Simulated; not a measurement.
```yaml
crystal:
  periodic: [false, false, false]
  atoms:
    - {symbol: C, position_ang: [-1.225551, -1.102465, 0.789130]}
    - {symbol: C, position_ang: [-0.698859, -0.484127, -0.258823]}
    - {symbol: C, position_ang: [0.764505, -0.189780, -0.429665]}
    - {symbol: B, position_ang: [0.962571, 1.344884, -0.203014]}
    - {symbol: Cl, position_ang: [1.601410, 1.965586, 1.298950]}
    - {symbol: Cl, position_ang: [0.483141, 2.492984, -1.434312]}
    - {symbol: H, position_ang: [-2.293400, -1.269268, 0.864857]}
    - {symbol: H, position_ang: [-0.608288, -1.468226, 1.603474]}
    - {symbol: H, position_ang: [-1.351567, -0.123494, -1.050019]}
    - {symbol: H, position_ang: [1.078580, -0.454824, -1.444829]}
    - {symbol: H, position_ang: [1.352759, -0.768170, 0.284850]}
basis:
  gaussian: {orbitals: def2-SVP}
hamiltonian: {xc: {name: LC-wPBE}}
output: {forces: true}
```

```sh
$ dft run in.yaml --threads 4 --pin off --events-out ev --progress --plain --max-ram 10444MiB
```

Shortened log:

```
Functional definition: LC-wPBE
1308 factors; their error is unknown
393 factors; integrals over basis functions are off by at most 2.2e-5 eV
mean field evaluation 1: about -28893.1095 eV, gradient 3.2e1 eV
mean field evaluation 2: about -28894.9577 eV, gradient 1.9e1 eV
mean field evaluation 4: about -28895.8546 eV, gradient 7.7e-1 eV
mean field evaluation 8: about -28895.8014 eV, gradient 2.6e-1 eV
mean field evaluation 16: about -28895.8016 eV, gradient 3.3e-5 eV
mean field -28895.80155544 eV, -1061.9011208847 hartree, gradient 3.3e-5 eV, S^2 0.000000; 0 other end points of the search recorded, 0 dependent functions left out
reference -28895.80155545 eV, -1061.9011208850 hartree; 31, 31 occupied and 86, 86 virtual orbitals, 1308 factors
Total energy: -28895.80155545 eV, -1061.9011208850 hartree
Atom 0 at    -1.225551    -1.102465     0.789130 Å, force     0.027535     0.054812    -0.112269 eV/Å
Atom 1 at    -0.698859    -0.484127    -0.258823 Å, force     0.178063    -0.019816     0.099653 eV/Å
Atom 2 at     0.764505    -0.189780    -0.429665 Å, force    -0.069495     0.124879     0.006124 eV/Å
Atom 3 at     0.962571     1.344884    -0.203014 Å, force     0.014861     0.085070     0.006936 eV/Å
Atom 4 at     1.601410     1.965586     1.298950 Å, force    -0.014102     0.003924    -0.051418 eV/Å
Atom 5 at     0.483141     2.492984    -1.434312 Å, force     0.017055    -0.034990     0.057445 eV/Å
Atom 6 at    -2.293400    -1.269268     0.864857 Å, force    -0.335422    -0.046368     0.019907 eV/Å
Atom 7 at    -0.608288    -1.468226     1.603474 Å, force     0.185608    -0.109629     0.241578 eV/Å
Atom 8 at    -1.351567    -0.123494    -1.050019 Å, force    -0.211582     0.091629    -0.228913 eV/Å
Atom 9 at     1.078580    -0.454824    -1.444829 Å, force     0.062896    -0.039195    -0.186052 eV/Å
Atom 10 at     1.352759    -0.768170     0.284850 Å, force     0.144585    -0.110316     0.147010 eV/Å
Dipole moment:    -0.017015    -0.252633    -0.051759 e Å
```

Run time 1.4 s (4 threads of an Arm Neoverse V2 on a shared host); peak host memory 0.2 GiB.
